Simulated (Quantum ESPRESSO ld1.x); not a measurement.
The numbers below are computed, except where a source is named.
Species: neutral gadolinium. Configuration: [Xe] 4f7 5d1 6s1.75 7s0.25 (fractional occupations, a model configuration). Code: ld1.x of Quantum ESPRESSO 7.5. Model: Dirac Kohn-Sham, revPBE, spin-unpolarised, spherical densities, point nucleus; open shells are shared between the two j in proportion to 2j + 1.

Unscreened Slater integrals over Kohn-Sham orbitals (hartree). Large and small components are both included.

integral              value
F0(7s1/2,7s1/2)    0.070680
F0(7s1/2,5d5/2)    0.091522
G2(7s1/2,5d5/2)   0.0036377
F0(7s1/2,5d3/2)    0.091671
G2(7s1/2,5d3/2)   0.0035300
F0(7s1/2,6s1/2)    0.089745
G0(7s1/2,6s1/2)   0.0031600
F0(7s1/2,4f7/2)    0.094250
G3(7s1/2,4f7/2)  0.00069373
F0(5d5/2,5d5/2)     0.32614
F2(5d5/2,5d5/2)     0.15968
F4(5d5/2,5d5/2)     0.10227
F0(5d5/2,5d3/2)     0.33164
F2(5d5/2,5d3/2)     0.16257
G2(5d5/2,5d3/2)     0.16248
G4(5d5/2,5d3/2)     0.10416
F0(5d5/2,6s1/2)     0.25964
G2(5d5/2,6s1/2)    0.087988
F0(5d5/2,4f7/2)     0.43532
F2(5d5/2,4f7/2)    0.097974
F4(5d5/2,4f7/2)    0.046819
G1(5d5/2,4f7/2)    0.048965
G3(5d5/2,4f7/2)    0.037514
G5(5d5/2,4f7/2)    0.028058
F0(5d3/2,5d3/2)     0.33741
F2(5d3/2,5d3/2)     0.16578
F0(5d3/2,6s1/2)     0.26208
G2(5d3/2,6s1/2)    0.084717
F0(5d3/2,4f7/2)     0.44830
F2(5d3/2,4f7/2)     0.10410
G3(5d3/2,4f7/2)    0.040662
G5(5d3/2,4f7/2)    0.030366
F0(6s1/2,6s1/2)     0.22995
F0(6s1/2,4f7/2)     0.30022
G3(6s1/2,4f7/2)    0.010012
F0(4f7/2,4f7/2)      1.0751
F2(4f7/2,4f7/2)     0.50225
F4(4f7/2,4f7/2)     0.31345
F6(4f7/2,4f7/2)     0.22504

Run time: the run behind this needed 1.8 s of wall time on one thread (processor not recorded).
